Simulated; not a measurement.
Problem. Species: the lawrencium ion Lr77+. Configuration: [Ar] 3d8 (the NIST ground configuration). Calculated with a radial shooting solver on a logarithmic mesh with Libxc functionals: non-relativistic Kohn-Sham, PBE, spin-polarised, spherical densities, point nucleus; open shells are filled with parallel spins first (spin-orbit coupling, left out, can overturn this in heavy ions); relativity is left out, which matters for an element this heavy. Some entries of the table are withheld. Estimate them.

orbital,occ.,eigenvalue (hartree),<1/r> (bohr^-1),<r^2> (bohr^2)
1s up,1,-4878.298,102.4,0.0002873
1s down,1,-4878.289,102.4,0.0002873
2s up,1,-1033.713,24.51,0.004337
2s down,1,-1033.153,24.52,0.004335
2p up,3,-1011.214,(1),0.003172
2p down,3,-1010.809,(2),0.003170
3s up,1,-405.1153,10.11,0.02410
3s down,1,-404.6724,10.11,0.02413
3p up,3,-394.8611,10.08,0.02171
3p down,3,-394.3706,10.07,0.02174
3d up,5,-376.7540,9.993,0.01604
3d down,3,-376.0916,9.987,0.01606

Solution. 
(1) 2p up <1/r> (bohr^-1): 24.54
(2) 2p down <1/r> (bohr^-1): 24.55

Time and hardware: the calculation behind this took 0.09 s on one thread (processor not recorded).
